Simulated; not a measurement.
## Nudged elastic band run: H₁₀C₂₁F₂

The input (input.yaml):

```yaml
crystal:
  lattice:
    - [5.048742, 0.0, 0.0]
    - [0.0, 5.048742, 0.0]
    - [0.0, 0.0, 16.835561]
  atoms:
    - { symbol: H, position: [0.4277868, 0.0, 0.0593981] }
    - { symbol: H, position: [0.0722132, 0.0, 0.0593981] }
    - { symbol: H, position: [0.9277868, 0.0, 0.0593981] }
    - { symbol: H, position: [0.5722132, 0.0, 0.0593981] }
    - { symbol: H, position: [0.4277868, 0.5, 0.0593981] }
    - { symbol: H, position: [0.0722132, 0.5, 0.0593981] }
    - { symbol: H, position: [0.9277868, 0.5, 0.0593981] }
    - { symbol: H, position: [0.5722132, 0.5, 0.0593981] }
    - { symbol: C, position: [0.25, 0.0, 0.097098] }
    - { symbol: C, position: [0.75, 0.0, 0.097098] }
    - { symbol: C, position: [0.25, 0.5, 0.097098] }
    - { symbol: C, position: [0.75, 0.5, 0.097098] }
    - { symbol: C, position: [0.25, 0.25, 0.1501108] }
    - { symbol: C, position: [0.75, 0.25, 0.1501108] }
    - { symbol: C, position: [0.25, 0.75, 0.1501108] }
    - { symbol: C, position: [0.75, 0.75, 0.1501108] }
    - { symbol: C, position: [2.811e-05, 0.25723145, 0.19674325] }
    - { symbol: C, position: [0.50000591, 0.24306853, 0.20199709] }
    - { symbol: C, position: [2.619e-05, 0.75404747, 0.20535513] }
    - { symbol: C, position: [0.49999775, 0.74551475, 0.20953883] }
    - { symbol: C, position: [1.667e-05, 0.02538694, 0.25005375] }
    - { symbol: C, position: [0.50000083, 0.00651722, 0.26578906] }
    - { symbol: C, position: [2.355e-05, 0.49021345, 0.25584242] }
    - { symbol: C, position: [0.49999567, 0.4769676, 0.25724655] }
    - { symbol: C, position: [0.22479357, 0.09455668, 0.30809757] }
    - { symbol: C, position: [0.77524886, 0.09458284, 0.30810935] }
    - { symbol: C, position: [0.24737272, 0.41487753, 0.30456026] }
    - { symbol: C, position: [0.75273111, 0.41492746, 0.30457087] }
    - { symbol: H, position: [0.25118029, 0.4996631, 0.36408634] }
    - { symbol: H, position: [0.74875282, 0.49974844, 0.36409896] }
    - { symbol: C, position: [6.96e-06, 1.03661849, 0.37631996] }
    - { symbol: F, position: [4.499e-05, 1.21084914, 0.43869482] }
    - { symbol: F, position: [9.788e-05, 0.79471684, 0.41190075] }
basis:
  ecutwfc: 420.0
kpoints:
  mp_grid: { grid: [2, 2, 1] }
hamiltonian:
  xc: pbe
  pseudopotentials: { kind: paw, paw: { folder: soft_1 } }
scf:
  occupations: { method: gaussian, width: 0.02 }
  lower_state_search: "off"
neb:
  images: 5
  f_tol: 0.05
  initial_path: idpp
  max_iterations: 26
  spring: { min: 2.0, max: 10.0 }
  constraints: [{ sites: [0, 1, 2, 3, 4, 5, 6, 7, 8, 9, 10, 11, 12, 13, 14, 15] }]
  final_atoms:
    - { symbol: H, position: [0.42778688, 0.0, 0.05939808] }
    - { symbol: H, position: [0.07221316, 0.0, 0.05939808] }
    - { symbol: H, position: [0.92778692, 0.0, 0.05939808] }
    - { symbol: H, position: [0.5722132, 0.0, 0.05939808] }
    - { symbol: H, position: [0.42778688, 0.50000004, 0.05939808] }
    - { symbol: H, position: [0.07221316, 0.50000004, 0.05939808] }
    - { symbol: H, position: [0.92778692, 0.50000004, 0.05939808] }
    - { symbol: H, position: [0.5722132, 0.50000004, 0.05939808] }
    - { symbol: C, position: [0.25000002, 0.0, 0.09709804] }
    - { symbol: C, position: [0.75000006, 0.0, 0.09709804] }
    - { symbol: C, position: [0.25000002, 0.50000004, 0.09709804] }
    - { symbol: C, position: [0.75000006, 0.50000004, 0.09709804] }
    - { symbol: C, position: [0.25000002, 0.25000002, 0.15011083] }
    - { symbol: C, position: [0.75000006, 0.25000002, 0.15011083] }
    - { symbol: C, position: [0.25000002, 0.75000006, 0.15011083] }
    - { symbol: C, position: [0.75000006, 0.75000006, 0.15011083] }
    - { symbol: C, position: [0.00588743, 0.25021081, 0.20120199] }
    - { symbol: C, position: [0.49390306, 0.25010246, 0.20083041] }
    - { symbol: C, position: [-0.00363451, 0.75042325, 0.20562971] }
    - { symbol: C, position: [0.50557454, 0.75045685, 0.20473182] }
    - { symbol: C, position: [0.00112929, 0.01145798, 0.25817444] }
    - { symbol: C, position: [0.49652658, 0.01137081, 0.25751894] }
    - { symbol: C, position: [0.00146623, 0.48951297, 0.25712419] }
    - { symbol: C, position: [0.49880261, 0.48947765, 0.25627378] }
    - { symbol: C, position: [0.24926675, 0.00040837, 0.30803297] }
    - { symbol: C, position: [0.74866702, 0.09848808, 0.30529813] }
    - { symbol: C, position: [0.25150771, 0.49757164, 0.3058213] }
    - { symbol: C, position: [0.74945752, 0.41534386, 0.30450063] }
    - { symbol: H, position: [0.46521569, 0.74325135, 0.39045928] }
    - { symbol: H, position: [0.75106379, 0.4887072, 0.36541709] }
    - { symbol: C, position: [0.27066201, 0.74044363, 0.36227024] }
    - { symbol: F, position: [-0.25333605, 1.01894693, 0.38377682] }
    - { symbol: F, position: [0.09141305, 0.72039879, 0.42475625] }
  order_check: true
```

Command:

```bash
$ dft run input.yaml --threads 1 --pin off --max-ram 3072MiB --backend cpu --events-out ev --progress --plain --runs-dir out
```

Output, in part (warnings, iteration lines):

```
NEB end point (image 0): max|allowed force component| = 1.964e-2 eV/Å (the criterion of neb.relax_end_points is 1.000e-2)
NEB iter   1: max|band force component| = 5.061e0 eV/Å  barrier→ = 8.5601 eV  barrier← = 8.4641 eV  Δτ_max = 0.2000 Å  (96 SCF iters)
NEB iter   2: max|band force component| = 3.335e0 eV/Å  barrier→ = 6.3548 eV  barrier← = 6.2588 eV  Δτ_max = 0.2000 Å  (56 SCF iters)
NEB iter   3: max|band force component| = 4.357e0 eV/Å  barrier→ = 5.1728 eV  barrier← = 5.0769 eV  Δτ_max = 0.1025 Å  (48 SCF iters)
NEB iter   4: max|band force component| = 2.494e0 eV/Å  barrier→ = 4.4146 eV  barrier← = 4.3187 eV  Δτ_max = 0.1028 Å  (44 SCF iters)
NEB iter   5: max|band force component| = 1.994e0 eV/Å  barrier→ = 3.7223 eV  barrier← = 3.6263 eV  Δτ_max = 0.2000 Å  (44 SCF iters)
NEB iter   6: max|band force component| = 4.758e0 eV/Å  barrier→ = 3.2482 eV  barrier← = 3.1523 eV  Δτ_max = 0.0997 Å  (47 SCF iters)
NEB iter   7: max|band force component| = 1.129e0 eV/Å  barrier→ = 2.8945 eV  barrier← = 2.7986 eV  Δτ_max = 0.2000 Å  (42 SCF iters)
NEB iter   8: max|band force component| = 1.339e0 eV/Å  barrier→ = 2.4128 eV  barrier← = 2.3168 eV  Δτ_max = 0.1007 Å  (43 SCF iters)
[... lines left out ...]
Error: NEB band did not converge after 26 iterations, 1 of which met `neb.f_tol` and sent the band, or an image, back on the path (`neb.climbing`): max|band force component| = 8.38e-1 eV/Å (threshold 5.0e-2); raise `neb.max_iterations` in a new run, which can start from the last band evaluated …
```

The run ended unconverged. The band force fell under the threshold earlier too, but the program's further tests of the path sent the band on. The band didn't meet its force threshold, so its energies are provisional: the largest band force was still 0.84 eV/Å, and over the last iterations the top stayed at 2.24 eV. Limits of this set-up: coarse k mesh, thin slab, slab without dipole correction.

Final band (atoms are numbered from 1 in the order of the input):

| image | path coordinate (Å) | energy (eV) | C25–C27 (Å) | C26–C31 (Å) | C27–H29 (Å) |
| --- | --- | --- | --- | --- | --- |
| 0 | 0.00 | 0.00 | 1.62 | 1.64 | 1.09 |
| 1 | 1.53 | 1.69 | 1.63 | 2.27 | 1.08 |
| 2 | 2.74 | 2.23 | 1.61 | 2.84 | 1.08 |
| 3 | 3.83 | 1.33 | 1.62 | 2.88 | 1.09 |
| 4 | 5.30 | 1.49 | 1.70 | 2.91 | 1.20 |
| 5 | 6.72 | 1.65 | 1.95 | 2.94 | 2.26 |
| 6 | 8.14 | 0.10 | 2.51 | 3.16 | 2.18 |

Time of the run: 25 min on 1 thread of Arm Neoverse V2, with other jobs on the host, peak memory 0.99 GiB.
